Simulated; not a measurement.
# Molecular dynamics of C2H10O2Si

The input (input.yaml):

```yaml
crystal:
  periodic: [false, false, false]
  atoms:
    - { symbol: Si, position_ang: [-0.686, 0.3136, -1.0314] }
    - { symbol: C, position_ang: [0.0267, -1.6872, -0.5597] }
    - { symbol: H, position_ang: [-1.4743, -0.2069, -2.1607] }
    - { symbol: H, position_ang: [-1.6788, 0.9097, -0.1405] }
    - { symbol: O, position_ang: [0.3125, 1.1809, -1.9632] }
    - { symbol: H, position_ang: [0.5335, -0.6131, 0.1761] }
    - { symbol: O, position_ang: [0.6388, 0.6087, 0.5336] }
    - { symbol: C, position_ang: [0.3414, 0.9647, 1.8478] }
    - { symbol: H, position_ang: [0.6341, -2.1888, 0.2089] }
    - { symbol: H, position_ang: [0.4673, -1.964, -1.5117] }
    - { symbol: H, position_ang: [-0.9517, -2.1448, -0.4712] }
    - { symbol: H, position_ang: [1.0466, 1.6278, -1.5507] }
    - { symbol: H, position_ang: [1.1116, 1.6472, 2.2212] }
    - { symbol: H, position_ang: [0.3091, 0.0837, 2.4994] }
    - { symbol: H, position_ang: [-0.6308, 1.4683, 1.9018] }
magnetization:
  spin_polarized: true
basis:
  gaussian: { orbitals: STO-3G }
hamiltonian:
  xc: pbe
  dispersion: d4
md:
  timestep: 0.5
  n_steps: 150
  ensemble: nve
  temperature: 600.0
  initial_velocities: maxwell_boltzmann
  seed: 76514
```

Launched with:

```bash
$ dft run input.yaml --threads 1 --pin off --max-ram 2048MiB --backend cpu --events-out ev --progress --plain --runs-dir out
```

It starts from a rough guess of a transition structure, not a stationary point.

Output, in part (step lines, the closing report, with atoms numbered from 0):

```
md step     0: t =     0.00 fs  T =   600.0 K  F+E_penalty+E_count = -14019.84251258 eV  E_kin = 1.008228 eV  conserved = -14018.83428458 eV  (26 SCF iters)
[... lines left out ...]
Total energy: -14021.28496078 eV, -515.2727183405 hartree
Atom 0 at    -1.043785    -0.064138    -1.444546 Å, force     2.148970     1.525012    -0.508857 eV/Å
Atom 1 at    -0.423510    -1.833748    -1.394733 Å, force     3.183225    -1.575237    -0.199330 eV/Å
Atom 2 at    -1.424412     0.377887    -2.847761 Å, force    -0.059126    -0.539292     1.294427 eV/Å
Atom 3 at    -2.171347    -0.205068    -0.530930 Å, force    -0.340086     0.798375     0.155249 eV/Å
Atom 4 at     0.334104     1.139831    -1.180172 Å, force    -0.239837    -1.580443     2.125884 eV/Å
Atom 5 at     2.295542     0.955450     1.798370 Å, force    -0.177437    -0.444905    -0.699246 eV/Å
Atom 6 at     1.438688     0.599549     1.292720 Å, force    -1.540707     2.949362     1.291849 eV/Å
Atom 7 at     0.495095     1.805161     1.726113 Å, force     0.644617    -0.855396    -0.308775 eV/Å
Atom 8 at     0.340736    -1.948996    -0.543957 Å, force    -1.091226     0.361925    -0.755786 eV/Å
Atom 9 at     0.248458    -2.053274    -2.295719 Å, force    -1.039016     0.199188     0.808013 eV/Å
Atom 10 at    -1.081537    -2.730214    -1.268911 Å, force    -0.273280     0.917101    -0.232798 eV/Å
Atom 11 at     0.917845     0.942971    -0.183539 Å, force    -1.759866    -0.446791    -2.915767 eV/Å
Atom 12 at     0.926454     2.836916     1.572707 Å, force     0.183385    -0.718071    -0.420204 eV/Å
Atom 13 at     0.207790     1.787643     2.796349 Å, force     0.112078    -0.594084     0.310525 eV/Å
Atom 14 at    -0.429842     1.709021     1.110065 Å, force     0.248307     0.003256     0.054816 eV/Å
Dipole moment:     0.256885     0.233261     0.662474 e Å
```

The steps, from the saved trajectory:

```json
{"time (fs)": "0.0", "T (K)": "600", "potential energy less start (eV)": "0.000", "conserved less start (meV/atom)": "0.00"}
{"time (fs)": "2.5", "T (K)": "851", "potential energy less start (eV)": "-0.427", "conserved less start (meV/atom)": "-0.30"}
{"time (fs)": "5.0", "T (K)": "786", "potential energy less start (eV)": "-0.313", "conserved less start (meV/atom)": "-0.02"}
{"time (fs)": "7.5", "T (K)": "917", "potential energy less start (eV)": "-0.538", "conserved less start (meV/atom)": "-0.38"}
{"time (fs)": "10.0", "T (K)": "674", "potential energy less start (eV)": "-0.122", "conserved less start (meV/atom)": "0.22"}
{"time (fs)": "12.5", "T (K)": "870", "potential energy less start (eV)": "-0.457", "conserved less start (meV/atom)": "-0.22"}
{"time (fs)": "15.0", "T (K)": "860", "potential energy less start (eV)": "-0.436", "conserved less start (meV/atom)": "0.10"}
{"time (fs)": "17.5", "T (K)": "1270", "potential energy less start (eV)": "-1.135", "conserved less start (meV/atom)": "-0.66"}
{"time (fs)": "20.0", "T (K)": "1087", "potential energy less start (eV)": "-0.815", "conserved less start (meV/atom)": "0.21"}
{"time (fs)": "22.5", "T (K)": "1274", "potential energy less start (eV)": "-1.137", "conserved less start (meV/atom)": "-0.34"}
{"time (fs)": "25.0", "T (K)": "1002", "potential energy less start (eV)": "-0.669", "conserved less start (meV/atom)": "0.46"}
{"time (fs)": "27.5", "T (K)": "1319", "potential energy less start (eV)": "-1.216", "conserved less start (meV/atom)": "-0.55"}
{"time (fs)": "30.0", "T (K)": "1116", "potential energy less start (eV)": "-0.864", "conserved less start (meV/atom)": "0.19"}
{"time (fs)": "32.5", "T (K)": "1499", "potential energy less start (eV)": "-1.518", "conserved less start (meV/atom)": "-0.48"}
{"time (fs)": "35.0", "T (K)": "1300", "potential energy less start (eV)": "-1.171", "conserved less start (meV/atom)": "0.35"}
{"time (fs)": "37.5", "T (K)": "1560", "potential energy less start (eV)": "-1.620", "conserved less start (meV/atom)": "-0.39"}
{"time (fs)": "40.0", "T (K)": "1407", "potential energy less start (eV)": "-1.356", "conserved less start (meV/atom)": "-0.01"}
{"time (fs)": "42.5", "T (K)": "1497", "potential energy less start (eV)": "-1.514", "conserved less start (meV/atom)": "-0.42"}
{"time (fs)": "45.0", "T (K)": "1240", "potential energy less start (eV)": "-1.073", "conserved less start (meV/atom)": "0.17"}
{"time (fs)": "47.5", "T (K)": "1398", "potential energy less start (eV)": "-1.346", "conserved less start (meV/atom)": "-0.28"}
{"time (fs)": "50.0", "T (K)": "1391", "potential energy less start (eV)": "-1.329", "conserved less start (meV/atom)": "-0.03"}
{"time (fs)": "52.5", "T (K)": "1608", "potential energy less start (eV)": "-1.701", "conserved less start (meV/atom)": "-0.41"}
{"time (fs)": "55.0", "T (K)": "1544", "potential energy less start (eV)": "-1.588", "conserved less start (meV/atom)": "-0.14"}
{"time (fs)": "57.5", "T (K)": "1577", "potential energy less start (eV)": "-1.644", "conserved less start (meV/atom)": "-0.17"}
{"time (fs)": "60.0", "T (K)": "1534", "potential energy less start (eV)": "-1.571", "conserved less start (meV/atom)": "-0.11"}
{"time (fs)": "62.5", "T (K)": "1438", "potential energy less start (eV)": "-1.409", "conserved less start (meV/atom)": "-0.05"}
{"time (fs)": "65.0", "T (K)": "1432", "potential energy less start (eV)": "-1.404", "conserved less start (meV/atom)": "-0.34"}
{"time (fs)": "67.5", "T (K)": "1296", "potential energy less start (eV)": "-1.171", "conserved less start (meV/atom)": "-0.08"}
{"time (fs)": "70.0", "T (K)": "1319", "potential energy less start (eV)": "-1.208", "conserved less start (meV/atom)": "-0.04"}
{"time (fs)": "72.5", "T (K)": "1338", "potential energy less start (eV)": "-1.239", "conserved less start (meV/atom)": "0.11"}
{"time (fs)": "75.0", "T (K)": "1456", "potential energy less start (eV)": "-1.442", "conserved less start (meV/atom)": "-0.22"}
```

All steps were run. The conserved energy stayed within 0.66 meV per atom of its start (net change -0.22 meV per atom), so the integration is sound. The system heated up, since it started high on the potential surface and ran downhill. A run of 0.075 ps of so small a system gives no equilibrium averages. The orbitals stay closed-shell, which can raise the energy where a bond breaks towards radicals; this wasn't checked here. Limits of this set-up: minimal basis.

The step under study would form Si1–O7, C2–H6 and break Si1–C2, H6–O7. These pairs go: Si1–O7 2.07 → 3.75 Å, C2–H6 1.40 → 5.04 Å, Si1–C2 2.18 → 1.88 Å, H6–O7 1.28 → 1.06 Å. In the last frame they stand as before the step (other bonds may differ from the relaxed reactants and products). It ends as CH4O + CH6OSi. Pairs count as bonded within 1.25 times the sum of covalent radii (0.12 Å more for H–H).

Last frame:

```xyz
15
Properties=species:S:1:pos:R:3
Si -1.044 -0.064 -1.444
C -0.423 -1.834 -1.395
H -1.424 0.378 -2.848
H -2.171 -0.205 -0.531
O 0.334 1.140 -1.180
H 2.296 0.955 1.798
O 1.439 0.600 1.293
C 0.495 1.805 1.726
H 0.341 -1.949 -0.544
H 0.248 -2.053 -2.296
H -1.081 -2.730 -1.269
H 0.918 0.943 -0.183
H 0.926 2.837 1.573
H 0.208 1.788 2.796
H -0.430 1.709 1.110
```

The run took 9.4 min on 1 CPU thread of a shared host.
